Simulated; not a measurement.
**One reagent, a row of partners**

Four-centre ligand exchange: H₂S meets different compounds of Al. Each row is one chosen step, not always the lowest open to these reactants.

Gas-phase electronic energies, without zero-point energy, by CCSD(T) at an estimated basis limit (MP2 extrapolated from triple and quadruple zeta, plus CCSD(T) − MP2 in triple zeta); the program, def2-TZVPP and QZVPP, frozen cores, on PBE0-D4/def2-TZVP structures. Extrapolation: Hartree–Fock as exp(−7.88 √X), correlation as X^−2.97. All energies, in eV, count from the separated reactants, without counterpoise correction; the start and end structures are the complexes reached by relaxing down from the saddle, and deeper ones may exist. Brackets give SMILES, or, where every atom is bracketed, only which atoms are joined. Steps whose reference was doubtful or whose search ended elsewhere are left out.

| reactants | products | broken | formed | start structure | saddle | end structure |
| --- | --- | --- | --- | --- | --- | --- |
| C₂H₇Al ([CH3][AlH][CH3]) + H₂S | C₂H₇AlS ([CH3][Al]([CH3])[SH]) + H₂ | Al–H, H–S | Al–S, H–H | -0.495 | 0.024 | -1.195 |
| CH₄AlF ([CH3][AlH][F]) + H₂S | CH₄AlFS ([CH3][Al]([F])[SH]) + H₂ | Al–H, H–S | Al–S, H–H | -0.529 | 0.135 | -1.111 |
| AlH₃O₂ ([OH][AlH][OH]) + H₂S | AlH₃SO₂ ([OH][Al]([OH])[SH]) + H₂ | Al–H, H–S | Al–S, H–H | -0.419 | ? | -1.000 |

**Question.** What is the height of the saddle for AlH₃O₂ ([OH][AlH][OH]) + H₂S? (Judge from chemistry; the value comes from the calculation.)

**Answer.** Computed: 0.354 eV relative to the separated reactants, the highest of the series; above its start structure the barrier is 0.354 − (-0.419) ≈ 0.773 eV.

Exchanges of this kind with a chalcogen hydride build sulfide and selenide films.

The T1 diagnostic stays at or below 0.013.

For scale, one of the runs: CCSD(T)/def2-TZVPP, 272 basis functions, launched by `dft run in.yaml --threads 4 --pin off --events-out ev --progress --plain --max-ram 9574MiB`. Hardware: 4 CPU threads of an Arm Neoverse V1, shared host. Wall time 2.4 min; peak host memory 6.8 GiB.
